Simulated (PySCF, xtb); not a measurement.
CH5NSZn, SMILES C[S][Zn][NH2]. One conformer was computed; it need not be the lowest.

Harmonic wavenumbers (cm⁻¹) from GFN2-xTB (xtb) at its own minimum, in rising order: 40, 62, 89, 123, 151, 272, 444, 605, 608, 714, 942, 954, 1316, 1447, 1456, 1526, 3030, 3037, 3044, 3419, 3437.

Q: What does ωB97X-D3(BJ)/def2-SVP (PySCF) give at its own minimum? (The exact figures need the calculation; the answer reports its results.)

A: 93, 107, 125, 144, 190, 238, 399, 694, 707, 746, 968, 985, 1360, 1470, 1473, 1543, 3075, 3178, 3184, 3611, 3700. Paired by order, the mean absolute difference is 68 cm⁻¹ and the zero-point energies are 38.2 and 40.0 kcal/mol.
